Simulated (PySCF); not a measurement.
Al(H)2(OH)(SH2) (AlH5OS), SMILES S.[OH][AlH2] (of its parts, which are bonded in the computed structure), neutral, multiplicity 1.

Geometry: PBE-D3(BJ)/def2-TZVP.

The numbers are results of IEF-PCM-ωB97X/def2-SVP run with PySCF, not measurements.

The values are the electrostatic part of the solvation free energy, E(continuum) − E(gas) at the gas-phase geometry, in a cavity of scaled van der Waals radii (PySCF's table); cavitation and dispersion terms are not included. A continuum can't describe solvent molecules that bind to the metal. In vacuum the orbital gap is 12.21 eV. The dipole moment in vacuum is 3.24 D.

Computed values in water (ε = 78.36), acetonitrile (ε = 35.69), cyclohexanone (ε = 15.62):
```json
[
 {"solvent": "water", "ε": "78.36", "ΔG(elec) (kcal/mol)": "-10.8", "dipole (D)": "3.84", "gap (eV)": "12.97"},
 {"solvent": "acetonitrile", "ε": "35.69", "ΔG(elec) (kcal/mol)": "-10.6", "dipole (D)": "3.82", "gap (eV)": "12.97"},
 {"solvent": "cyclohexanone", "ε": "15.62", "ΔG(elec) (kcal/mol)": "-10.0", "dipole (D)": "3.79", "gap (eV)": "12.96"}
]
```
